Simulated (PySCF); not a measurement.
Calculated NMR data

- shieldings: GIAO PBE0/pcSseg-1
- GFN2-xTB structure
- run in PySCF
- no relativistic terms, rapidly exchanging positions averaged, single conformer, no solvent

References, each an isolated molecule treated in the same way: TMS for $^{1}$H and $^{13}$C. Splittings of carbon signals by F and P are missing where no couplings were computed. Where no couplings were computed, multiplicities follow the n + 1 count of equivalent neighbours, and m marks all less simple cases (inequivalent or close neighbours, rings, F or P nearby). Shifts are as computed. Against solution values, carbons near 30 ppm lie about +3 ppm off and those near 130 ppm about +5 ppm. Of 1211 compounds with measured shifts, 218 miss one by over three times the rms of a fit or turn the order of signals round; such compounds aren't used in these exercises. OH and NH positions are gas-phase values without hydrogen bonding to other molecules.

Compound 1 (C₂H₁₁N₃Si₃). $^{1}$H NMR (400 MHz, computed): δ 5.20 (s, 1H), 4.85 (s, 6H), 2.88 (s, 3H), 0.06 (br s, 1H). $^{13}$C{$^{1}$H} NMR (computed): δ 125.6 (C), 29.0 (CH3). Structure: `N(C)[Si@@H](C#N)N([SiH3])[SiH3]`.

Compound 2 (C₇H₅F₃P₂). $^{1}$H NMR (400 MHz, computed): δ 10.30 (m, 1H), 9.88 (m, 1H), 7.51 (m, 1H), 6.68 (m, 1H), 5.93 (m, 1H). $^{13}$C{$^{1}$H} NMR (computed): δ 177.5 (C), 173.5 (C), 165.4 (CH), 160.5 (CH), 145.9 (CH), 134.5 (C), 120.8 (CH2). Structure: `C1(C=C)=PC(C(F)(F)F)=CP=C1`.

Compound 3 (C₆H₈F₂O). $^{1}$H NMR (400 MHz, computed): δ 6.47 (m, 1H), 4.40 (m, 1H), 4.07 (s, 2H), 1.62 (m, 2H), 1.61 (m, 2H). $^{13}$C{$^{1}$H} NMR (computed): δ 123.0, 79.7, 69.3, 52.5, 42.8. Structure: `C1[C@]2(C(F)F)C[C@H](O1)C2`.

Timing: 3 timed runs behind this (PBE0/pcSseg-1 NMR shielding; inputs of 17 to 19 atoms) took 37 to 75 s of wall time each, on one thread of AMD EPYC 9B45 or Arm Neoverse N1. The hosts were shared, so the times are rough.
